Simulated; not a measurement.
The table gives one normalised radial function P(r) = r R(r) of Bk38+ in [Kr] 4d10 4f13 (r in bohr). Method: non-relativistic Kohn-Sham, PBE, spin-polarised, spherical densities, point nucleus; open shells are filled with parallel spins first (spin-orbit coupling, left out, can overturn this in heavy ions); relativity is left out, which matters for an element this heavy; computed with a radial shooting solver on a logarithmic mesh with Libxc functionals.

r,P
0.0005172,0.0491
0.0007654,0.0709
0.001124,0.1005
0.001663,0.1408
0.002461,0.1919
0.003642,0.2503
0.005348,0.3032
0.007914,0.3264
0.01171,0.2731
0.0172,0.0968
0.02545,-0.2117
0.03766,-0.4952
0.05574,-0.4024
0.08183,0.2327
0.1211,0.7376
0.1792,-0.0247
0.2631,-1.0236
0.3894,0.0678
0.5763,1.5972
0.8529,0.9046
1.252,0.1064
1.853,0.0016

Which n and l does it have? It may be an empty orbital.

Answer. n = 5, l = 0: the number of nodes gives n - l - 1 = 4, the rise at small r (about r^(l+1)) gives l, and the extent must fit the shell. The curve is that of 5s down; the table hardly tells the two spins apart. 5s down (empty): eigenvalue -1319.0 eV, 4 radial nodes at r = 0.0197, 0.0728, 0.178, 0.384 bohr, <r> = 0.605 bohr, 90 % of the charge inside 0.837 bohr.

The calculation behind this took 0.19 s of wall time on one thread (processor not recorded).
